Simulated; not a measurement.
A barrier at the coupled-cluster level

Start structure (C3H10Si, closed shell), relaxed at PBE0-D4/def2-TZVP:

```xyz
14
angstrom
Si 0.4363 0.1977 -0.0852
C 0.5545 -1.6516 -0.3610
H 1.7764 0.8050 -0.3470
C -0.0486 0.5621 1.6874
C -0.8038 0.9545 -1.2682
H 0.8544 -1.8789 -1.3871
H 1.2888 -2.1042 0.3101
H -0.4092 -2.1354 -0.1785
H -1.0278 0.1338 1.9195
H -0.1026 1.6386 1.8681
H 0.6760 0.1411 2.3890
H -0.5230 0.7663 -2.3075
H -1.8009 0.5344 -1.1090
H -0.8705 2.0367 -1.1304
```

The step: C₃H₁₀Si (C[SiH](C)C) → C₂H₆Si (C[Si]C) + CH₄; bonds formed: C2–H3; bonds broken: Si1–C2, Si1–H3. Computed with an electronic-structure code (basis: def2-TZVPP and def2-QZVPP); correlated methods freeze the cores. Extrapolation: Hartree–Fock as exp(−7.88 √X), correlation as X^−2.97. Energies below are by CCSD(T) at an estimated basis limit (MP2 extrapolated from triple and quadruple zeta, plus CCSD(T) − MP2 in triple zeta).

What are the electronic barrier and the energy of the step, from the start structure to the end structure? (An estimate is asked for; the value comes from the calculation.)

The calculation gives: Barrier 391.2 kJ/mol; step energy 219.5 kJ/mol (uphill); reverse barrier, their difference, 171.7 kJ/mol. Barrier and step energy count from the start structure, the reverse barrier from the end structure.

The saddle point: One imaginary mode of 1077i cm⁻¹.
```csv
pair,start (Å),saddle (Å),end (Å)
C2–H3,2.74,1.52,1.09
Si1–C2,1.87,2.08,3.31
Si1–H3,1.49,1.59,3.60
```

Zero-point energy (harmonic, PBE0-D4): ZPE is 311.5 kJ/mol at the start and 305.0 kJ/mol at the saddle, so the barrier goes from 391.2 to 384.6 kJ/mol.

No T1 diagnostic of these runs exceeds 0.016. The restricted Hartree–Fock reference is unstable towards an unrestricted one at one or more of these structures. The end structure is not quite a true minimum (one mode of 68i cm⁻¹).

Losses and insertions of silylenes and their heavier kin drive the gas-phase chemistry of silicon and germanium vapour deposition.

For scale, one of the runs: CCSD(T)/def2-TZVPP, 275 basis functions, launched by `dft run in.yaml --threads 4 --pin off --events-out ev --progress --plain --max-ram 9574MiB`. Hardware: 4 CPU threads of an Arm Neoverse V1, shared host. Wall time 2.8 min; peak host memory 7.4 GiB.
